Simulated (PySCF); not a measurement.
## Finite-field polarisability of As⁺ (arsenic, charge +1)

[Ar] 3d10 4s2 4p2, high-spin 3P determinant. Computed with PySCF 2.14 in aug-cc-pVTZ-PP with ECP10MDF, with scalar relativity through the core potential. Frozen: 3s2 3p6 3d10. Energy changes in a uniform field (μhartree):

| axis | F (au) | HF | MP2 | CCSD | CCSD(T) |
| --- | --- | --- | --- | --- | --- |
| x | 0.0036 | -102.701 | -101.220 | -100.801 | -100.807 |
| x | 0.0072 | -410.865 | -404.950 | -403.273 | -403.295 |
| y | 0.0034 | -100.738 | -99.445 | -99.079 | -99.104 |
| y | 0.0068 | -403.128 | -397.961 | -396.494 | -396.597 |

By symmetry the remaining axis equals y.

Q: Derive α along x at CCSD(T) from the two fields.

A: With ΔE = −αF²/2 − γF⁴/24, α = −(16 ΔE(F) − ΔE(2F))/(6F²) = 15.56 bohr³.

Q: And the mean polarisability at each level?

A: The components xx, yy, zz at CCSD(T) are 15.56, 17.14, 17.14, the third axis being equal by symmetry to one of the two computed. Means: HF 16.90, MP2 16.67, CCSD 16.61, CCSD(T) 16.61 bohr³.
